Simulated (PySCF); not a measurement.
Atom-mapped SMILES (the numbers label the heavy atoms): `[N:1]#[C:2][c:3]1[cH:4][cH:5][c:6]([CH:7]=[O:8])[cH:9][cH:10]1`. Each H is labelled by its parent atom.

No solvent, equivalent nuclei averaged, one conformer, non-relativistic. PBE0-D3(BJ)/def2-TZVP structure; B97-2/pcSseg-2 with gauge-including orbitals; PySCF.

Problem. List the cross peaks expected in HSQC, COSY and HMBC spectra.

Solution. 

HSQC (one-bond C–H):
```
                 δH              δC
      10.39 (H(C7))      197.0 (C7)
 8.25 (H(C5)/H(C9))   137.6 (C5/C9)
8.08 (H(C4)/H(C10))  140.8 (C4/C10)
```

COSY cross peaks (H two or three bonds apart, from the bond graph; peaks can be absent where the dihedral angle is near 90°):
```
                δH                   δH
8.25 (H(C5)/H(C9))  8.08 (H(C4)/H(C10))
```

HMBC (two and three bonds, from the bond graph):
```
                 δH                                                                 δC
      10.39 (H(C7))                                          144.2 (C6), 137.6 (C5/C9)
 8.25 (H(C5)/H(C9))  197.0 (C7), 144.2 (C6), 140.8 (C4/C10), 137.6 (C5/C9), 125.6 (C3)
8.08 (H(C4)/H(C10))  144.2 (C6), 140.8 (C4/C10), 137.6 (C5/C9), 125.6 (C3), 124.7 (C2)
```

Shifts are taken against calculated references (same method and geometry level): 1H, 13C against TMS.

Short H···H contacts in this conformer between protons four or more bonds apart (candidates for NOE cross peaks, intensity ∝ r⁻⁶): H(C7)···H(C9) 2.35 Å.

Shifts are as computed. Against solution values, carbons near 30 ppm lie about +3 ppm off and those near 130 ppm about +7 ppm. Of 1309 compounds with measured shifts, 239 miss one by over three times the rms of a fit or turn the order of signals round; such compounds aren't used in these exercises.

The B97-2/pcSseg-2 NMR shielding run behind this (15 atoms in its input) needed 2.9 min (wall time) on 2 threads of Intel Xeon at 2.5 GHz, with a peak memory of 2.8 GiB. The host was shared, so the time is rough.
